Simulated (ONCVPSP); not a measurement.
americium (Am): excitation energies, all-electron against ONCV

| Item | Value |
| --- | --- |
| Element | Am |
| Generator | ONCVPSP 4.0.1 |
| Type | optimised norm-conserving Vanderbilt (ONCV) |
| Functional | LDA (Perdew-Zunger) |
| Relativity | scalar-relativistic |
| Frozen core | [Xe] 4f14 5d10 |
| Valence charge | 17 |
| Reference configuration | 5f7 6s2 6p6 7s1 (charge +1) |
| Partial waves | 6s+7s: rc 2.45 bohr, ncon 3, nbas 6, qcut 5.1 1/bohr, 2 projectors; 6p: rc 2.65 bohr, ncon 4, nbas 7, qcut 6.5 1/bohr, 2 projectors, debl 3.9 Ha; d scattering state at 0.46 Ha: rc 2.00 bohr, ncon 4, nbas 8, qcut 4.9 1/bohr, 1 projector; 5f: rc 1.35 bohr, ncon 4, nbas 9, qcut 11.2 1/bohr, 3 projectors, debl 0.9 Ha |
| Local potential | polynomial inside 0.85 bohr (lpopt 3, dvloc0 1 Ha) |
| Core correction | none |

In the d channel the program set the typed energies aside and used 0.050 Ha.

Energies are relative to the spin-unpolarised reference configuration 5f7 6s2 6p6 7s1; without spin polarisation the order of configurations can differ from experiment.

| valence configuration | charge | ΔE all-electron (eV) | error AE − PS (meV) |
| --- | --- | --- | --- |
| 5f7 6s2 6p6 7s2 | 0 | -6.647 | +5.4 |
| 5f7 6s2 6p6 7s0 | +2 | 12.139 | -7.9 |
| 5f6 6s2 6p6 7s0 | +3 | 35.074 | +40 |
| 5f7 6s1 6p6 7s2 | +1 | 49.663 | -149 |

Note: ghosts flagged at negative energy: s at -328.7 eV, p at -150.2 eV, d at -84.1 eV; no localised positive-energy state flagged. A true bound ghost makes a file unfit for plane-wave use.

Run time: the ONCVPSP run behind this took 9.6 s of wall time on one thread (processor not recorded).
